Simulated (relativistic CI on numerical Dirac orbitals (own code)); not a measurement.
## Electric-dipole transitions in Es30+

Method of calculation: Dirac-Coulomb-Breit CI, orbitals from a KLI potential per configuration, model QED (radiative potential, 1s self-energy scaled to tabulated hydrogen-like ionisation energies), unscaled Slater integrals (own radial code, finite nucleus).

Configurations in the expansion (outside the closed core [Kr] 4d10 4f14): 5s2 5p6 5d, 5s2 5p6 5f, 5s2 5p5 5d2, 5s2 5p6 5g, 5s2 5p6 6s, 5s 5p6 5d2, 5s2 5p5 5d 5f, 5s2 5p6 6p, 5s2 5p5 5d 5g, 5s 5p6 5d 5f, 5s2 5p6 6d, 5s2 5p5 5d 6s, 5p6 5d3, 5p5 5d4, 5p5 5d3 5f. Double excitations out of closed p, d and f shells are left out; levels of such configurations are missing from the list, as are those of other unlisted configurations, and high levels can miss mixing partners. These lack a partner that the ground configuration has and come out too high: 5s2 5p5 5d 5g, 5s2 5p5 5d 6s.

| λ vac (nm) | Lower | Upper | A (s⁻¹) | gf | Branching (%) |
| --- | --- | --- | --- | --- | --- |
| 4.9925 | 5s2 5p6 5d 2D_3/2 [1] | 5s2 5p5 5d2 2D°_3/2 [39] | 4.02e+12 | 6.02e+00 | 99.3 |
| 5.0323 | 5s2 5p6 5d 2D_5/2 [2] | 5s2 5p5 5d2 2P°_3/2 [46] | 3.13e+12 | 4.76e+00 | 99.8 |
| 5.0446 | 5s2 5p6 5d 2D_3/2 [1] | 5s2 5p5 5d2 2P°_1/2 [37] | 3.78e+12 | 2.89e+00 | 99.9 |
| 5.0558 | 5s2 5p6 5d 2D_5/2 [2] | 5s2 5p5 5d2 2F°_7/2 [45] | 2.94e+12 | 9.02e+00 | 100.0 |
| 5.0716 | 5s2 5p6 5d 2D_5/2 [2] | 5s2 5p5 5d2 2D°_5/2 [44] | 3.57e+12 | 8.25e+00 | 100.0 |
| 5.3263 | 5s2 5p6 5d 2D_3/2 [1] | 5s2 5p5 5d2 4G°_5/2 [35] | 1.20e+12 | 3.06e+00 | 99.9 |
| 6.7311 | 5s2 5p6 5d 2D_3/2 [1] | 5s2 5p6 5f 2F°_5/2 [32] | 1.52e+12 | 6.18e+00 | 79.6 |
| 6.7918 | 5s2 5p5 5d2 4F°_5/2 [5] | 5s2 5p5 5d 5f 4G_7/2 [72] | 1.23e+12 | 6.80e+00 | 75.4 |
| 6.8428 | 5s2 5p5 5d2 2G°_7/2 [6] | 5s2 5p5 5d 5f 2H_9/2 [71] | 8.86e+11 | 6.22e+00 | 78.5 |
| 6.9020 | 5s2 5p5 5d2 2H°_11/2 [13] | 5s2 5p5 5d 5f 4H_13/2 [102] | 9.27e+11 | 9.27e+00 | 88.3 |
| 6.9121 | 5s2 5p5 5d2 4G°_9/2 [9] | 5s2 5p5 5d 5f 4H_11/2 [95] | 9.04e+11 | 7.77e+00 | 83.9 |
| 6.9363 | 5s2 5p5 5d2 2G°_9/2 [19] | 5s2 5p5 5d 5f 4G_11/2 [111] | 1.15e+12 | 9.97e+00 | 71.2 |
| 6.9389 | 5s2 5p5 5d2 4D°_3/2 [3] | 5s2 5p5 5d 5f 4F_5/2 [62] | 9.42e+11 | 4.08e+00 | 88.7 |
| 7.1573 | 5s2 5p5 5d2 2G°_9/2 [25] | 5s2 5p5 5d 5f 2H_11/2 [131] | 1.28e+12 | 1.18e+01 | 61.0 |
| 7.1904 | 5s2 5p5 5d2 4G°_11/2 [22] | 5s2 5p5 5d 5f 2I_13/2 [123] | 1.48e+12 | 1.61e+01 | 74.6 |
| 7.4107 | 5s2 5p6 5d 2D_5/2 [2] | 5s2 5p6 5f 2F°_7/2 [33] | 1.21e+12 | 7.96e+00 | 100.0 |
| 7.7172 | 5s2 5p6 5d 2D_5/2 [2] | 5s2 5p5 5d2 2D°_5/2 [31] | 1.05e+12 | 5.60e+00 | 62.8 |
| 7.7517 | 5s2 5p6 5d 2D_5/2 [2] | 5s2 5p5 5d2 2P°_3/2 [30] | 1.03e+12 | 3.70e+00 | 99.8 |
| 7.7745 | 5s2 5p6 5f 2F°_7/2 [33] | 5s2 5p5 5d 5f 2H_9/2 [139] | 1.83e+12 | 1.66e+01 | 82.0 |
| 7.8938 | 5s2 5p6 5d 2D_3/2 [1] | 5s2 5p5 5d2 2D°_3/2 [21] | 9.24e+11 | 3.45e+00 | 99.7 |

Terms are leading LS components. Brackets give the number of a level in order of energy, since labels repeat. The list gives strong lines, with weight on those to low levels, without lines whose two gauges differ by over a factor of 2.5, among the lowest 200 of 1745 levels, so that lines to higher ones, which can be the strongest, are missing. Levels whose partners in the same complex of configurations lie outside the list can be far off, and so can their lines. Rates are taken at the computed energies, electric ones in the length gauge.

At this charge energies of transitions that change n are usually good to better than 1 %, and those within a shell (Δn = 0) to a few per cent.

LS names give the leading component of a level, which can be under half, so a name can repeat, a term be missing and a line seem to break the LS rules.

Time and hardware: the run behind this took 1.9 s (wall time) on one thread of Arm Neoverse V2. The host was shared with other jobs.
